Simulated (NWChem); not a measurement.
|  | SMILES | formula | geometry optimised at |
|---|---|---|---|
| A | [OH2]->[Cu][I] | CuH2OI | PBE0/def2-SVP |
| B | [OH2]->[Cu][Br] | CuH2OBr | PBE0/def2-SVP |
| C | [OH2]->[Cu][Cl] | CuH2OCl | PBE0/def2-SVP |
| D | [OH2]->[CuH] | CuH3O | PBE0/def2-SVP |

### Question
Rank by vertical ionisation energy (ΔSCF), lowest first, as NWChem gives it at CAM-B3LYP/def2-SVP; def2 core potentials past Kr.

### Answer
A (8.22 eV), B (8.63 eV), C (8.84 eV), D (9.92 eV)
